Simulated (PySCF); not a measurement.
Members of one series of related molecules.

All values: PBE0/pcSseg-1 (PySCF) at GFN2-xTB geometries, gas phase, one conformer each.

**Question.** Rank by HOMO energy, lowest first.
A. `C[SiH2]P[SiH2]C#CC[SiH3]`
B. `C[SiH2]P[SiH2]C#CC(Cl)Cl`
C. `C(C#C[SiH2]P[SiH2]C)=O`

**Answer.** C (-7.57 eV), B (-7.31 eV), A (-7.05 eV).

**Question.** Rank by LUMO energy, highest first.
A. `C[SiH2]P[SiH2]C#CCF`
B. `C[SiH2]P[SiH2]C#CC(Cl)Cl`
C. `[SiH2](C#CC(=O)OC)P[SiH2]C`
D. `C#C[SiH2]P[SiH2]C`
E. `C[SiH2]P[SiH2]C#CCCl`
F. `C[SiH2]P[SiH2]C#CC=O`

**Answer.** D (-0.35 eV), A (-0.65 eV), E (-0.91 eV), B (-1.23 eV), C (-1.66 eV), F (-2.34 eV).

**Question.** Rank by the lowest Hirshfeld charge on any atom, highest value first.
A. `C(C(=O)OC)#C[SiH2]P[SiH2]C`
B. `C#C[SiH2]P[SiH2]C`
C. `O=C(C#C[SiH2]P[SiH2]C)C`

**Answer.** B (-0.208 e), C (-0.222 e), A (-0.245 e).

All values together:

| SMILES | change | formula | μ (D) | HOMO (eV) | LUMO (eV) | lowest IAO charge (e) | highest IAO charge (e) | lowest Hirshfeld charge (e) | highest Hirshfeld charge (e) |
| --- | --- | --- | --- | --- | --- | --- | --- | --- | --- |
| C#C[SiH2]P[SiH2]C | parent | C3H9PSi2 | 1.10 | -7.27 | -0.35 | -0.705 (C) | +0.606 (Si) | -0.208 (C) | +0.301 (Si) |
| C[SiH2]P[SiH2]C#CCF | H on C replaced by CH2F | C4H10FPSi2 | 2.19 | -7.35 | -0.65 | -0.705 (C) | +0.607 (Si) | -0.208 (C) | +0.300 (Si) |
| C[SiH2]P[SiH2]C#CC(Cl)Cl | H on C replaced by CHCl2 | C4H9Cl2PSi2 | 2.89 | -7.31 | -1.23 | -0.713 (C) | +0.602 (Si) | -0.213 (C) | +0.310 (Si) |
| C=CCC#C[SiH2]P[SiH2]C | H on C replaced by allyl | C6H13PSi2 | 0.92 | -7.13 | -0.27 | -0.711 (C) | +0.603 (Si) | -0.211 (C) | +0.294 (Si) |
| C[SiH2]P[SiH2]C#CC(C)=O | H on C replaced by COCH3 | C5H11OPSi2 | 2.82 | -7.46 | -1.99 | -0.705 (C) | +0.608 (Si) | -0.222 (O) | +0.306 (Si) |
| CC#CC#C[SiH2]P[SiH2]C | H on C replaced by propynyl | C6H11PSi2 | 1.90 | -7.02 | -1.00 | -0.706 (C) | +0.611 (Si) | -0.210 (C) | +0.297 (Si) |
| C[SiH2]P[SiH2]C#CC[SiH3] | H on C replaced by CH2SiH3 | C4H13PSi3 | 1.39 | -7.05 | -0.07 | -0.705 (C) | +0.634 (Si) | -0.210 (C) | +0.335 (Si) |
| C=C(C)C#C[SiH2]P[SiH2]C | H on C replaced by isopropenyl | C6H13PSi2 | 0.97 | -7.01 | -1.13 | -0.711 (C) | +0.606 (Si) | -0.211 (C) | +0.294 (Si) |
| C[SiH2]P[SiH2]C#CC=O | H on C replaced by CHO | C4H9OPSi2 | 3.89 | -7.57 | -2.34 | -0.711 (C) | +0.601 (Si) | -0.210 (C) | +0.306 (Si) |
| COC(=O)C#C[SiH2]P[SiH2]C | H on C replaced by COOCH3 | C5H11O2PSi2 | 1.18 | -7.40 | -1.66 | -0.705 (C) | +0.609 (Si) | -0.245 (O) | +0.309 (Si) |
| C[SiH2]P[SiH2]C#CCCl | H on C replaced by CH2Cl | C4H10ClPSi2 | 2.12 | -7.34 | -0.91 | -0.705 (C) | +0.608 (Si) | -0.208 (C) | +0.301 (Si) |
| CCC#C[SiH2]P[SiH2]C | H on C replaced by C2H5 | C5H13PSi2 | 2.06 | -7.09 | -0.10 | -0.709 (C) | +0.605 (Si) | -0.213 (C) | +0.293 (Si) |

Conformers: `[CH:1]#[C:2][SiH2:3][PH:4][SiH2:5][CH3:6]` with C2–Si3–P4–Si5 162°, Si3–P4–Si5–C6 -163°; `[CH3:1][SiH2:2][PH:3][SiH2:4][C:5]#[C:6][CH2:7][F:8]` with C1–Si2–P3–Si4 169°, Si2–P3–Si4–C5 -168°; `[CH3:1][SiH2:2][PH:3][SiH2:4][C:5]#[C:6][CH:7]([Cl:8])[Cl:9]` with C1–Si2–P3–Si4 33°, Si2–P3–Si4–C5 50°; `[CH2:1]=[CH:2][CH2:3][C:4]#[C:5][SiH2:6][PH:7][SiH2:8][CH3:9]` with C1–C2–C3–C4 -3°, C5–Si6–P7–Si8 153°, Si6–P7–Si8–C9 72°; `[CH3:1][SiH2:2][PH:3][SiH2:4][C:5]#[C:6][C:7]([CH3:8])=[O:9]` with C1–Si2–P3–Si4 166°, Si2–P3–Si4–C5 -149°; `[CH3:1][C:2]#[C:3][C:4]#[C:5][SiH2:6][PH:7][SiH2:8][CH3:9]` with C5–Si6–P7–Si8 -71°, Si6–P7–Si8–C9 -167°; `[CH3:1][SiH2:2][PH:3][SiH2:4][C:5]#[C:6][CH2:7][SiH3:8]` with C1–Si2–P3–Si4 -166°, Si2–P3–Si4–C5 -70°; `[CH2:1]=[C:2]([CH3:3])[C:4]#[C:5][SiH2:6][PH:7][SiH2:8][CH3:9]` with C5–Si6–P7–Si8 144°, Si6–P7–Si8–C9 74°; `[CH3:1][SiH2:2][PH:3][SiH2:4][C:5]#[C:6][CH:7]=[O:8]` with C1–Si2–P3–Si4 -77°, Si2–P3–Si4–C5 -163°; `[CH3:1][O:2][C:3](=[O:4])[C:5]#[C:6][SiH2:7][PH:8][SiH2:9][CH3:10]` with C1–O2–C3–O4 -1°, C6–Si7–P8–Si9 -144°, Si7–P8–Si9–C10 166°; `[CH3:1][SiH2:2][PH:3][SiH2:4][C:5]#[C:6][CH2:7][Cl:8]` with C1–Si2–P3–Si4 169°, Si2–P3–Si4–C5 -168°; `[CH3:1][CH2:2][C:3]#[C:4][SiH2:5][PH:6][SiH2:7][CH3:8]` with C4–Si5–P6–Si7 75°, Si5–P6–Si7–C8 -79°.

**Question.** Give the shifts from the parent, `C#C[SiH2]P[SiH2]C`.

**Answer.** 
```
                  SMILES  change in μ (D)  change in HOMO (eV)  change in LUMO (eV)
     C[SiH2]P[SiH2]C#CCF            +1.09                -0.08                -0.30
C[SiH2]P[SiH2]C#CC(Cl)Cl            +1.79                -0.04                -0.88
   C=CCC#C[SiH2]P[SiH2]C            -0.18                +0.14                +0.08
 C[SiH2]P[SiH2]C#CC(C)=O            +1.72                -0.19                -1.64
   CC#CC#C[SiH2]P[SiH2]C            +0.80                +0.25                -0.65
C[SiH2]P[SiH2]C#CC[SiH3]            +0.29                +0.22                +0.28
 C=C(C)C#C[SiH2]P[SiH2]C            -0.13                +0.26                -0.78
    C[SiH2]P[SiH2]C#CC=O            +2.79                -0.30                -1.99
COC(=O)C#C[SiH2]P[SiH2]C            +0.08                -0.13                -1.31
    C[SiH2]P[SiH2]C#CCCl            +1.02                -0.07                -0.56
     CCC#C[SiH2]P[SiH2]C            +0.96                +0.18                +0.25
```

Cost: 12 timed runs behind this (PBE0/pcSseg-1 NMR shielding; inputs of 15 to 22 atoms) took 40 s to 2.3 min of wall time each (median 87 s), on one thread of various Arm Neoverse processors. The hosts were shared with other jobs.
